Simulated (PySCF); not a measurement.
Species: C7H7F.
SMILES: `Cc1cccc(F)c1`

All values: PBE0/pcSseg-1 (PySCF, non-relativistic), on one gas-phase PBE0-D3(BJ)/def2-SVP geometry that isn't relaxed in the solvent. The solvent is an IEF-PCM continuum (van der Waals radii × 1.2). Specific hydrogen bonds and non-electrostatic terms are outside this model.

| run | E − E(gas) (kJ/mol) | HOMO (eV) | HOMO–LUMO gap (eV) | dipole (D) |
| --- | --- | --- | --- | --- |
| gas | 0.00 | -7.06 | 6.63 | 1.73 |
| P | -13.42 | -7.09 | 6.68 | 2.21 |
| Q | -9.66 | -7.07 | 6.67 | 2.08 |
| R | -11.15 | -7.08 | 6.67 | 2.13 |

**Question.** The runs were made in chloroform, methanol and tetrahydrofuran. Which run belongs to which solvent?

**Answer.** P = methanol, Q = chloroform, R = tetrahydrofuran. The dielectric constants are 4.711 (chloroform), 7.426 (tetrahydrofuran), 32.61 (methanol), and the energy falls further as ε rises. In this model the ground state sees the solvent through ε alone.

**Question.** How constant is the ratio of the lowering to (ε − 1)/(2ε + 1)?

**Answer.** 
```json
{"solvent": "chloroform", "(ε − 1)/(2ε + 1)": "0.356", "E − E(gas) (kJ/mol)": "-9.66", "ratio (kJ/mol)": "-27.1", "polarisation term (kJ/mol)": "-10.52"}
{"solvent": "tetrahydrofuran", "(ε − 1)/(2ε + 1)": "0.405", "E − E(gas) (kJ/mol)": "-11.15", "ratio (kJ/mol)": "-27.5", "polarisation term (kJ/mol)": "-12.30"}
{"solvent": "methanol", "(ε − 1)/(2ε + 1)": "0.477", "E − E(gas) (kJ/mol)": "-13.42", "ratio (kJ/mol)": "-28.1", "polarisation term (kJ/mol)": "-15.10"}
```

The ratio changes by +3.6 % in size from chloroform to methanol. The polarisation term is half the interaction of the solute with the induced surface charges.

Run times: 4 timed runs behind this (PBE0/pcSseg-1 NMR shielding; inputs of 15 atoms) took 19 to 22 s of wall time each, on one thread (processor not recorded).
